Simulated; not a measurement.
All-electron atom: Fe4+ in [Ne] 3s2 3p5.5 3d4 4f0.5 (fractional occupations, a model configuration).

Method: non-relativistic Kohn-Sham, r2SCAN, spin-polarised, spherical densities, point nucleus; open shells are filled with parallel spins first; meta-GGA in the generalised Kohn-Sham scheme; computed with a radial shooting solver on a logarithmic mesh with Libxc functionals.

Energy parts (hartree):
total: -1257.71332
kinetic: 1256.86110
electron-nucleus: -2938.45491
Hartree: 477.38236
exchange-correlation: -53.50187

Orbitals (lengths in bohr, moments of r in powers of bohr; r(90%) holds 90 % of the orbital's charge):
orbital  occ.  eigenvalue (hartree)      <r>  r(90%)   <1/r>
1s up       1             -258.2856  0.05916   0.105   25.51
1s down     1             -258.2729  0.05916   0.105   25.51
2s up       1             -32.62170   0.2697   0.418   5.477
2s down     1             -32.49207   0.2690   0.416   5.492
2p up       3             -28.45095   0.2368   0.387   5.414
2p down     3             -28.34472   0.2361   0.386   5.427
3s up       1              -6.03809   0.7942    1.18   1.776
3s down     1              -5.73628   0.8018    1.19   1.754
3p up       3              -4.77580   0.8197    1.25   1.667
3p down   2.5              -4.47441   0.8298    1.26   1.644
3d up       4              -2.70999   0.8792    1.43   1.427
3d down     0              -2.40599   0.9005    1.47   1.403
4s up       0              -1.70480    2.054    2.96  0.6536
4p up       0              -1.39729    2.290    3.32  0.5794
4d up       0              -0.96037    2.884    4.22  0.4531
4f up     0.5              -0.64634    3.649    5.34  0.3134
5f up       0              -0.38863    6.365    9.21  0.2054

The highest occupied level is 4f up at -17.588 eV. The configuration is held as typed, so some empty levels lie below it. The electron density at the nucleus is 1.191e+04 e/bohr^3. The density falls to 0.001 e/bohr^3 at r = 3.56 bohr. Spin moment in Bohr magnetons: 5. Summed over all electrons, <r^2> = 17.64 bohr^2, which gives a Langevin (diamagnetic) susceptibility term of -14 x 10^-6 cm^3/mol.

Cost: the run behind this needed 0.13 s (wall time) on one thread of Arm Neoverse V2. The host was shared, so the time is rough.
